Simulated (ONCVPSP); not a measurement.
**LDA (Perdew-Wang 92) ONCV dataset for No (Z = 102), fully relativistic all-electron reference.**

```
Element                 : No
Generator               : ONCVPSP 4.0.1
Type                    : optimised norm-conserving Vanderbilt (ONCV)
Functional              : LDA (Perdew-Wang 92)
Relativity              : fully relativistic
Frozen core             : [Xe] 4f14 5d10 5f13
Valence charge          : 11
Reference configuration : 6s2 6p6 6d1 7s2
Partial waves           : 6s+7s: rc 2.05 bohr, ncon 3, nbas 6, qcut 6.2 1/bohr, 2 projectors; 6p: rc 1.55 bohr, ncon 4, nbas 7, qcut 4.6 1/bohr, 2 projectors, debl 3.2 Ha; 6d: rc 2.80 bohr, ncon 4, nbas 7, qcut 3 1/bohr, 1 projector
Local potential         : polynomial inside 1.25 bohr (lpopt 5, dvloc0 0 Ha)
Core correction         : none
```

Open shells are filled in proportion to 2j + 1.

Does the generator finish with these settings?

Yes, a potential is produced and its reference levels are reproduced.

Estimate the cutoffs (Ha) at which the residual kinetic energy of the hardest occupied pseudo-wave falls to 1 and 0.1 mHa per electron.

54 Ha and 64 Ha.

What does a ghost test show?

Ghosts flagged at negative energy: s at -29.2 eV; GHOST(+) flagged for d3/2 at 96.9 eV, p3/2 at 145.8 eV, p1/2 at 221.1 eV. A true bound ghost makes a file unfit for plane-wave use.

Which valence shell sets the plane-wave cutoff?

6p: 54 Ha for 1 mHa per electron, against 13 Ha for 6s.

Its largest configuration-test error is +3.8 meV (6s2 6p6 6d1 7s1). 2 of 4 tests not solved or not reliable.

Run time: the ONCVPSP run behind this took 7.9 s (wall time) on one thread (processor not recorded).
